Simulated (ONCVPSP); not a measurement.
**Building the ONCV potential for Hg (Z = 80) (PBEsol, scalar-relativistic).**

- Element: mercury
- Generator: ONCVPSP 4.0.1
- Type: optimised norm-conserving Vanderbilt (ONCV)
- Functional: PBEsol
- Relativity: scalar-relativistic
- Frozen core: [Kr] 4d10 4f14
- Valence charge: 20
- Reference configuration: 5s2 5p6 5d10 6s1.75 6p0.25
- Partial waves: 5s+6s: rc 0.40 bohr, ncon 4, nbas 8, qcut 37.9 1/bohr, 2 projectors; 5p+6p: rc 1.75 bohr, ncon 4, nbas 7, qcut 7.8 1/bohr, 2 projectors; 5d: rc 1.85 bohr, ncon 5, nbas 10, qcut 9.3 1/bohr, 2 projectors, debl 3.8 Ha
- Local potential: polynomial inside 0.35 bohr (lpopt 5, dvloc0 0 Ha)
- Core correction: Teter function fitted to the true core (icmod 2), fcfact 0.65

(1) Is a potential produced?

## Answers

(1) No. ONCVPSP 4.0.1 stopped with "ERROR pspot: first pseudo wave function has node, program will stop": the optimised pseudo-wave of the first projector has a node, so the radial equation cannot be inverted for a potential. The 5s radius of 0.40 bohr lies inside the outermost node of the all-electron wave at 0.47 bohr. It happened in the s channel.

Time and hardware: the ONCVPSP run behind this lasted 0.42 s of wall time on one thread (processor not recorded).
